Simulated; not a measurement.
Task: The fermium ion Fm+, configuration [Xe] 4f14 5d10 5f12 6s1 6p6 7s1 6d1 (not the ground configuration). Method: Dirac Kohn-Sham, BLYP, spin-unpolarised, spherical densities, point nucleus; open shells are shared between the two j in proportion to 2j + 1; computed with a radial shooting solver on a logarithmic mesh with Libxc functionals.

Spin-orbit splittings of the eigenvalues, e(l+1/2) - e(l-1/2), with zeta = 2 splitting/(2l+1) and mean radii in bohr:

shell  occ.  splitting (eV)  zeta (eV)  <r> j=l-1/2  <r> j=l+1/2
2p        6            5858       3905      0.03948      0.05089
3p        6            1379      919.6       0.1208       0.1412
3d       10           264.5      105.8       0.1211       0.1270
4p        6           374.4      249.6       0.2759       0.3148
4d       10           66.32      26.53       0.3084       0.3195
4f       14           18.42      5.262       0.3023       0.3076
5p        6           97.04      64.69       0.5841       0.6658
5d       10           14.32      5.726       0.7278       0.7557
5f       12           2.024     0.5783        1.071        1.110
6p        6               ?          ?        1.385        1.658
6d        1          0.7704     0.3082        2.665        2.854

Estimate the 6p splitting.

Result: 15.25 eV (zeta = 10.17 eV).

Run time: the calculation behind this needed 0.27 s (wall time) on one thread (processor not recorded).
